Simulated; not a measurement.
Reactions of Cl2GeH5NSi, SMILES `Cl[SiH2][NH][GeH2][Cl]`.

Computed with an electronic-structure code on PBE0-D4/def2-TZVP structures; ΔE is electronic, products minus reactants. CBS: MP2 limit from def2 TZ/QZ plus the TZ coupled-cluster correction, frozen cores. This one scheme is used for every species, atoms too. Double bonds are as drawn, so ΔE can hold a change between cis and trans. Open shells (•) are unrestricted, without spin–orbit coupling. Bonds to Br, Ge are less sure, by a few kJ/mol each and by 10 to 20 or more in all where they break to atoms, as the def2 sets lack core-valence functions. Scalar relativity is left out up to krypton. Each species was taken in one conformer, which may not be the lowest.

(1) Order these by ΔE at CCSD(T)/CBS, lowest first. (Best estimate.)
A. `Cl[SiH2][NH][GeH2][Cl]` + `[CH3][AlH][CH]=O` → `O=[CH][GeH2][Cl]` + `[CH3][AlH][NH][SiH2]Cl`
B. `Cl[SiH2][NH][GeH2][Cl]` + H• → `Cl[SiH][NH][GeH2][Cl]`• + H₂
C. `Cl[SiH2][NH][GeH2][Cl]` + `[OH]`• → `Cl[SiH][NH][GeH2][Cl]`• + H₂O
D. `Cl[SiH2][NH][GeH2][Cl]` + `F/C=C(/Cl)Br` → `[Cl][GeH2][NH][SiH](Cl)Cl` + `F/C=C/Br`
E. `Cl[SiH2][NH][GeH2][Cl]` + `C[SiH2][SiH2]O` → `O[SiH2][SiH2][SiH2]Cl` + `C[NH][GeH2][Cl]`
F. `Cl[SiH2][NH][GeH2][Cl]` + ethane → `[Cl][GeH3]` + `CCN[SiH2]Cl`
G. `Cl[SiH2][NH][GeH2][Cl]` + `O[SiH2][SiH](Cl)Cl` → `O[SiH2][SiH2]Cl` + `[Cl][GeH2][NH][SiH](Cl)Cl`

Largest T1 diagnostic: 0.014, for `[CH3][AlH][CH]=O`.

Results:

(1) D (-42.7 kcal/mol), C (-27.8 kcal/mol), A (-19.7 kcal/mol), B (-11.3 kcal/mol), G (-0.8 kcal/mol), F (+22.5 kcal/mol), E (+33.9 kcal/mol).

Wall times of runs on species here (2 to 13 atoms): PBE0-D4/def2-TZVP relaxation (19 runs), 0.15 s to 5.7 min each on 2 to 4 threads, plus one NVIDIA H100 GPU for 3 of the runs; PBE0-D4/def2-TZVP vibrational analysis (14 runs), 0.15 s to 3 min each on 2 to 4 threads. They ran on various AMD EPYC, Arm Neoverse and Intel Xeon processors (where recorded). Some hosts and some GPUs were shared, so the times are rough. The program was a development build.
